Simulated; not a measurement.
Reaction (formal exchange of groups at the Se–Se bond): `C[Se][Se][SiH3]` + `C[SiH3]` → `[SiH3]C[Se][SiH3]` + `C[SeH]`

Computed with an electronic-structure code on PBE0-D4/def2-TZVP structures; ΔE is electronic, products minus reactants. CCSD(T)/CBS is the MP2 limit (def2-TZVPP, def2-QZVPP) plus CCSD(T) − MP2 in def2-TZVPP, frozen cores. This one scheme is used for every species. DFT in def2-TZVPP. B3LYP here is the variant with VWN-RPA as its local correlation; programs differ in this. For Se outer-core shells are correlated without core-valence functions, which leaves a few kJ/mol of doubt a bond. Scalar relativity is left out up to krypton. Each species was taken in one conformer, which may not be the lowest.

**Question.** Is it downhill or uphill in electronic energy at CCSD(T)/CBS, and by how much? (Best estimate.)

**Answer.** Computed: Uphill: ΔE = +70.1 kJ/mol.

**Question.** What do these levels give: B3LYP-D4, ωB97X-V, ωB97M-V, B2PLYP, PBE, r2SCAN, PBE0, HF/def2-TZVPP, MP2/def2-TZVPP, HF/def2-QZVPP, MP2/CBS(def2), CCSD/CBS(def2)? (An estimate is asked.)

**Answer.** The program gave: B3LYP-D4 76.5, ωB97X-V 69.0, ωB97M-V 71.2, B2PLYP 73.6, PBE 78.0, r2SCAN 76.7, PBE0 75.5, HF/def2-TZVPP 71.0, MP2/def2-TZVPP 67.2, HF/def2-QZVPP 71.6, MP2/CBS(def2) 72.7, CCSD/CBS(def2) 69.6 kJ/mol.

Largest T1 diagnostic among the species: 0.010.

In def2-TZVPP, CCSD(T) changes the Hartree–Fock value by −6.5 kJ/mol (the triples alone add +0.5 kJ/mol) and MP2 changes it by −3.8 kJ/mol.

Wall times of runs on species here (6 to 12 atoms): PBE0-D4/def2-TZVPP single point (4 runs), 0.7 to 4.4 s each; wB97X-V/def2-TZVPP single point (4 runs), 2.1 to 10 s each; PBE0-D4/def2-TZVP relaxation (4 runs), 2.9 to 38 s each; CCSD(T)/def2-TZVPP single point (4 runs), 3.9 s to 4.2 min each. They ran on 2 to 4 threads of AMD EPYC 7B13 or Arm Neoverse V2 (where recorded). Some hosts were shared with other jobs. The program was a development build.
